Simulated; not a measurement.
Spin polarisation of the 3d5 shell in Cr+. Start: [Ar] 3d(up 2.5, down 2.5); electrons of 3d are moved from spin down to spin up, other shells keep equal spins. All-electron calculation, scalar-relativistic Kohn-Sham, BLYP, spin-polarised, spherical densities, finite nucleus; Fermi nuclear charge, rms radius of each element as measured or else 0.836 A^(1/3) + 0.57 fm. Program: a radial shooting solver on a logarithmic mesh with Libxc functionals. Estimate the energy gained and the exchange splitting at a moment of 4 Bohr magnetons.

Answer. At moment 4 the spin-polarisation energy is -2.936 eV and the 3d exchange splitting 2.846 eV, that is 0.711 eV per Bohr magneton; E = -I m^2/4 would give I = 0.734 eV.

Time and hardware: of two timed runs behind this, the shorter took 0.15 s of wall time and the longer 0.16 s, on one thread (processor not recorded).
